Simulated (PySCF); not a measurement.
The aim was a calculation of C₄H₈NO (SMILES [CH2]N(C)C(C)=O), doublet, at a GFN2-xTB geometry with PySCF with CASSCF(7,5)/STO-3G.

Here is a job for PySCF.
```python
from pyscf import gto, scf, mcscf
import numpy

mol = gto.M(
    atom='''
C     1.661459   -0.800873    0.236157
N     0.642068    0.083152    0.108631
C     0.921150    1.495839    0.216738
C    -0.641903   -0.378943   -0.121688
C    -1.715224    0.673570   -0.250577
O    -0.870366   -1.575634   -0.211966
H     1.432198   -1.842245    0.152619
H     2.653635   -0.444373    0.414108
H     0.365959    1.940778    1.044649
H     0.651662    2.018091   -0.703193
H     1.984271    1.638898    0.396844
H    -1.798889    1.265376    0.659214
H    -2.659556    0.166385   -0.427372
H    -1.513724    1.342544   -1.085338
''',
    basis='sto-3g',
    charge=0,
    spin=1,
    verbose=3,
)

mf = scf.ROHF(mol)
mf.kernel()
mc = mcscf.CASSCF(mf, 7, 5)
mc.fix_spin_(ss=0.75)
mc.kernel()
occ = numpy.linalg.eigvalsh(mc.fcisolver.make_rdm1(mc.ci, mc.ncas, mc.nelecas))[::-1]
ss = mc.fcisolver.spin_square(mc.ci, mc.ncas, mc.nelecas)[0]
print('natural occupations', occ.round(4), ' <S^2>', round(ss, 4))
```

Output, abridged:

```
converged SCF energy = -281.787020329474
CASSCF energy = -281.865791652951
CASCI E = -281.865791652951  E(CI) = -7.13972079197782  S^2 = 0.7500000
natural occupations [1.9789e+00 1.9036e+00 1.0014e+00 9.4300e-02 2.1300e-02 3.0000e-04
 2.0000e-04]  <S^2> 0.75
```

### Question
Find the mistake and give the fix.

### Answer
The numbers of orbitals and electrons are swapped; PySCF takes orbitals first. The run ends without an error, but with the wrong result: -281.86579 Eh against -281.83583 Eh for the correct input (-18.80 kcal/mol). Mend: CASSCF(mf, 5, 7).
```diff
 mf.kernel()
-mc = mcscf.CASSCF(mf, 7, 5)
+mc = mcscf.CASSCF(mf, 5, 7)
 mc.fix_spin_(ss=0.75)
```
